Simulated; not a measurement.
The structure below was handed to an optimiser as a first guess. C2H9ClSi2 (intended: SMILES [SiH3]CC[SiH2]Cl), torsions set: Si1-C2-C3-Si4 = 60 deg, C2-C3-Si4-Cl5 = 120 deg, H6-Si1-C2-C3 = 180 deg.

```xyz
14

Si    -1.3017     1.2714     0.1012
C      0.5091     1.0351    -0.3144
C      1.0719    -0.1888     0.4049
Si     0.1504    -1.7412    -0.0979
Cl     1.4783    -3.1070    -0.9684
H     -1.8157     2.4547    -0.6041
H     -1.4504     1.4604     1.5518
H     -2.0577     0.0824    -0.3190
H      0.6006     0.9097    -1.4142
H      1.0613     1.9481    -0.0053
H      0.9763    -0.0648     1.5048
H      2.1441    -0.3224     0.1466
H     -0.8922    -1.3905    -1.0733
H     -0.4745    -2.3470     1.0873
```
Charge 0, spin multiplicity 1.

Question: Where does a relaxation with B3LYP (VWN5)/def2-TZVP, restricted take it?

Answer: After 27 energy evaluations the energy has fallen by 6.99 kcal/mol and the intended bonds are there. The end point (C1): minimum. The set torsions now read 71, 171, 174°.

Final geometry:
Distances (Å): Si1–C2 1.890, Si1–H6 1.483, Si1–H7 1.484, Si1–H8 1.484, C2–C3 1.546, C2–H9 1.095, C2–H10 1.095, C3–Si4 1.878, C3–H11 1.095, C3–H12 1.095, Si4–Cl5 2.077, Si4–H13 1.480, Si4–H14 1.478; angles (°): C2–Si1–H6 109.5, C2–Si1–H7 110.1, C2–Si1–H8 111.5, H6–Si1–H7 109.0, H6–Si1–H8 108.5, H7–Si1–H8 108.3, Si1–C2–C3 116.9, Si1–C2–H9 108.1, Si1–C2–H10 106.3, C3–C2–H9 110.5, C3–C2–H10 109.1, H9–C2–H10 105.3, C2–C3–Si4 115.8, C2–C3–H11 110.7, C2–C3–H12 109.8, Si4–C3–H11 108.1, Si4–C3–H12 106.1, H11–C3–H12 105.7, C3–Si4–Cl5 108.9, C3–Si4–H13 110.8, C3–Si4–H14 112.8, Cl5–Si4–H13 107.6, Cl5–Si4–H14 107.0, H13–Si4–H14 109.5.

Another start of this set ends 1.61 kcal/mol lower at this level (same bonds; that end against this one: another conformation, Si–C–C–Si torsions 180° against 71°; Cs). Bonds are judged by distance (1.2 times the sum of covalent radii, 1.32 for bridging hydrogen, 1.5 where pieces are held stiffly; atoms across a flat four-ring of two O, N, S or halogen bridges, and doubly bridged s-block atoms, are not joined).

The first relaxation and Hessian took very roughly 17 core-minutes.
